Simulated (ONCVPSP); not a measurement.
**Building the ONCV potential for polonium (BLYP, non-relativistic).**

| Quantity | Value |
| --- | --- |
| Element | Po (Z = 84) |
| Generator | ONCVPSP 4.0.1 |
| Type | optimised norm-conserving Vanderbilt (ONCV) |
| Functional | BLYP |
| Relativity | non-relativistic |
| Frozen core | [Xe] 4f14 5d10 |
| Valence charge | 6 |
| Reference configuration | 6s2 6p3 (charge +1) |
| Partial waves | 6s: rc 1.65 bohr, ncon 4, nbas 7, qcut 3.8 1/bohr, 2 projectors, debl 2.7 Ha; 6p: rc 1.75 bohr, ncon 4, nbas 7, qcut 4.1 1/bohr, 2 projectors, debl 1.4 Ha; d scattering state at 0.27 Ha: rc 1.35 bohr, ncon 3, nbas 7, qcut 6.3 1/bohr, local |
| Local potential | the d channel |
| Core correction | none |

(1) Does the generator finish with these settings?

## Answers

(1) No. ONCVPSP 4.0.1 stopped with "optimize: ERROR ps0norm > uunorm, code will stop": the continuity conditions at rc already need more norm inside rc than the all-electron wave has, so norm conservation cannot be met. It happened in the s channel.

The ONCVPSP run behind this lasted 0.23 s of wall time on one thread (processor not recorded).
